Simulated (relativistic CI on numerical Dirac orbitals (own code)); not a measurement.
**What each ingredient does to the levels of Fr81+**

Base calculation: Dirac-Coulomb-Breit CI, separate exchange-only KLI orbitals for each configuration, model QED (radiative potential, 1s self-energy scaled to tabulated hydrogen-like ionisation energies), unscaled Slater integrals.

CI space (outside the closed core 1s2): 2s2 2p2, 2s 2p3, 2p4, 2s2 2p 3s, 2p3 3s, 2s2 2p 3p, 2p3 3p, 2s2 2p 3d, 2p3 3d, 2s 2p2 3s, 2s 2p2 3p, 2s 2p2 3d, 2s2 2p 4s, 2s2 2p 4p, 2s2 2p 4d, 2s2 2p 4f. Levels of other configurations are missing.

The lowest level and the first level of each name with at least 55 % of one term (blank where a level has no safe partner in the second run):

```
       Level  Base (eV)  Shift (eV)
2s2 2p2 3P_0        0.0         0.0
2s2 2p2 3P_1     3036.7        -1.5
2s2 2p2 1D_2     3054.4        -1.5
2s2 2p2 3P_2     6131.4        +4.1
2s2 2p2 1S_0     6211.8        +5.8
2s 2p3 3D°_3     6488.5        -2.8
2s 2p3 3P°_0     6576.0        -3.0
2s 2p3 1D°_2     6610.7        -2.3
2s 2p3 3P°_1     6616.8        -2.8
    2p4 3P_2     7035.1        -9.3
    2p4 1S_0     7118.1       -11.0
    2p4 3P_1    10097.9        -3.7
    2p4 1D_2    10115.8        -3.5
    2p4 3P_0    13233.0        -4.7
```

At this charge energies of transitions that change n are usually good to better than 1 %, and those within a shell (Δn = 0) to a few per cent.

Problem. One thing was changed in a second run, which moved the levels as shown. Which?
A. QED terms removed
B. valence Slater integrals scaled by 0.9
C. configuration mixing switched off
D. Breit term removed

Solution. C. Configuration mixing switched off. Without mixing, levels that were pushed by configurations of the same parity and J return to their single-configuration places.

LS names give the leading component of a level, which can be under half, so a name can repeat, a term be missing and a line seem to break the LS rules.

Time and hardware: two timed runs behind this took 0.79 s of wall time each, on one thread (processor not recorded).
